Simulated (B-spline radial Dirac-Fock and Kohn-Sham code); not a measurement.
## How core holes in Np⁴⁺ decay

System: neptunium as Np⁴⁺ in the configuration [Rn] 5f3.

The computed values come from a B-spline atomic structure program: a relativistic independent-particle model: LDA orbitals of the hole state, radiative multipoles to third order, Auger rates from the Coulomb interaction with a continuum orbital, Dirac-Fock energies.

Partial widths are in eV. Coster-Kronig decay leaves a hole in the same principal shell; its rates are the weakest part of the model, often 1.5 to 2.5 times too large and more for N holes. Holes without an open Auger channel, or with an unreliable SCF state, are not listed.

| hole | radiative | Auger | Coster-Kronig | total | fluorescence yield | lifetime (fs) |
| --- | --- | --- | --- | --- | --- | --- |
| K (1s) | 94.9 | 2.09 | 0 | 97.0 | 0.978 | 0.00679 |
| L1 (2s) | 2.60 | 2.26 | 11.6 | 16.4 | 0.158 | 0.0401 |
| L2 (2p1/2) | 4.47 | 3.12 | 1.18 | 8.77 | 0.510 | 0.0751 |
| L3 (2p3/2) | 3.76 | 4.65 | 0 | 8.41 | 0.448 | 0.0783 |
| M1 (3s) | 0.124 | 1.67 | 17.8 | 19.6 | 0.00632 | 0.0336 |
| M2 (3p1/2) | 0.134 | 1.77 | 13.1 | 15.0 | 0.00895 | 0.0440 |
| M3 (3p3/2) | 0.150 | 2.49 | 8.33 | 11.0 | 0.0136 | 0.0600 |
| M4 (3d3/2) | 0.193 | 3.39 | 0.278 | 3.86 | 0.0500 | 0.170 |
| M5 (3d5/2) | 0.178 | 3.63 | 0 | 3.81 | 0.0468 | 0.173 |
| N1 (4s) | 0.00730 | 0.449 | 9.89 | 10.3 | 0.000705 | 0.0636 |
| N2 (4p1/2) | 0.00902 | 0.488 | 12.2 | 12.7 | 0.000708 | 0.0517 |
| N3 (4p3/2) | 0.00638 | 0.554 | 7.75 | 8.31 | 0.000767 | 0.0792 |
| N4 (4d3/2) | 0.00432 | 0.664 | 4.85 | 5.52 | 0.000783 | 0.119 |
| N5 (4d5/2) | 0.00333 | 0.761 | 5.33 | 6.09 | ? | ? |
| N6 (4f5/2) | 0.000136 | 0.253 | 0 | 0.253 | 0.000536 | 2.60 |
| N7 (4f7/2) | 0.000123 | 0.294 | 0 | 0.294 | 0.000418 | 2.24 |

Q: What are the fluorescence yield and the lifetime of the N5 (4d5/2) hole?

A: The yield is the radiative width over the total, 0.000546, and the lifetime is ħ/Γ = 0.108 fs.
